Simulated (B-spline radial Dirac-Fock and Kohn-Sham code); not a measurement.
Form factor and incoherent scattering function of Sg⁶⁵⁺

System: seaborgium as Sg⁶⁵⁺, configuration [Kr] 4d5 (predicted ground configuration).

Input of the calculation (task.json; shells as n, l, electrons):

```json
{"items": [{
  "Z": 106,
  "q": 65,
  "cfg": [[1, 0, 2], [2, 0, 2], [2, 1, 6], [3, 0, 2], [3, 1, 6], [3, 2, 10], [4, 0, 2], [4, 1, 6], [4, 2, 5]],
  "A": 269,
  "rrms": 5.9666,
  "do": ["scatter"],
  "s": [0.0, 0.05, 0.1, 0.15, 0.2, 0.25, 0.3, 0.35, 0.4, 0.45, 0.5, 0.6, 0.7, 0.8, 0.9, 1.0, 1.1, 1.2, 1.4, 1.6, 1.8, 2.0, 2.5, 3.0, 3.5, 4.0, 5.0, 6.0],
  "pz": [0, 0.1, 0.13, 0.18, 0.23, 0.31, 0.41, 0.54, 0.72, 0.96, 1.3, 1.7, 2.2, 3.0, 3.9, 5.2, 6.9, 9.2, 12.0, 16.0, 21.0],
  "hv_scatter": [1000, 5000, 8047.8, 17479.3, 20000, 30000, 200000, 500000]
}]}
```

Launch: `python xray_run.py task.json out`

Method: relativistic Hartree-Fock (Dirac-Fock) wave functions, averaged over the configuration. Computed with a radial finite-basis atomic code. f₀ is the Fourier transform of the spherical electron density, S the Waller-Hartree incoherent function, and s = sin θ/λ. The electron scattering factor follows from the Mott-Bethe formula f_e = 0.023934 Å⁻¹·(Z − f₀)/s².

```
s (Å⁻¹)      f₀       S  f_e (Å)
      0  41.000   0.000        –
   0.05  40.977   0.020  622.502
    0.1  40.909   0.081  155.788
   0.15  40.796   0.181   69.359
    0.2  40.639   0.320   39.109
   0.25  40.438   0.497   25.106
    0.3  40.195   0.710   17.500
   0.35  39.911   0.957   12.912
    0.4  39.587   1.236    9.935
   0.45  39.226   1.545    7.892
    0.5  38.828   1.881    6.431
    0.6  37.934   2.625    4.525
    0.7  36.923   3.447    3.374
    0.8  35.813   4.327    2.625
    0.9  34.627   5.243    2.109
      1  33.384   6.179    1.738
    1.1  32.105   7.120    1.462
    1.2  30.809   8.055    1.250
    1.4  28.236   9.874    0.950
    1.6  25.785  11.600    0.750
    1.8  23.539  13.223    0.609
      2  21.542  14.745    0.505
    2.5  17.661  18.133    0.338
      3  15.008  20.923    0.242
    3.5  13.014  23.175    0.182
      4  11.315  25.037    0.142
      5   8.475  28.070    0.093
      6   6.552  30.488    0.066
```

f₀ starts at the number of electrons, 41, and has fallen to half at s ≈ 2.13 Å⁻¹. The sum of ⟨r²⟩ over the electrons is 1.234 bohr². For an ion f_e diverges as s goes to zero, because of the net charge.
